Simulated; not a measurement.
Es3+, 96 electrons, occupied as [Rn] 5f(up 5, down 5) (spins set by hand, not the high-spin state).

Calculated with a radial shooting solver on a logarithmic mesh with Libxc functionals: scalar-relativistic Kohn-Sham, LDA (Slater exchange, Perdew-Wang correlation), spin-polarised, spherical densities, finite nucleus; Fermi nuclear charge, rms radius 5.85 fm (estimated from 0.836 A^(1/3) + 0.57 fm).

Energy parts (hartree):
part                       energy
total                 -33776.5923
kinetic                41030.3810
electron-nucleus      -86625.8766
Hartree                12341.9057
exchange-correlation    -523.0023

Orbitals (lengths in bohr, moments of r in powers of bohr; <r^-3> diverges for s and p1/2):
| orbital | occ. | eigenvalue (hartree) | <r^-3> |
|---|---|---|---|
| 1s | 2 | -5105.129 | - |
| 2s | 2 | -983.4329 | - |
| 2p | 6 | -794.8548 | 65280 |
| 3s | 2 | -254.8276 | - |
| 3p | 6 | -203.3520 | 16300 |
| 3d | 10 | -163.5236 | 1685 |
| 4s | 2 | -68.38220 | - |
| 4p | 6 | -51.61291 | 4456 |
| 4d | 10 | -36.45616 | 425.9 |
| 4f | 14 | -21.01828 | 98.01 |
| 5s | 2 | -16.51217 | - |
| 5p | 6 | -11.12713 | 1150 |
| 5d | 10 | -5.95318 | 92.09 |
| 6s | 2 | -3.20766 | - |
| 6p | 6 | -1.93274 | 182.2 |
| 5f | 10 | -1.25482 | 11.20 |

The highest occupied level is 5f at -34.145 eV. The density falls to 0.001 e/bohr^3 at r = 3.33 bohr. The electron density at the nucleus is 1.25e+07 e/bohr^3 (large components only).

The run behind this needed 0.25 s (wall time) on one thread (processor not recorded).
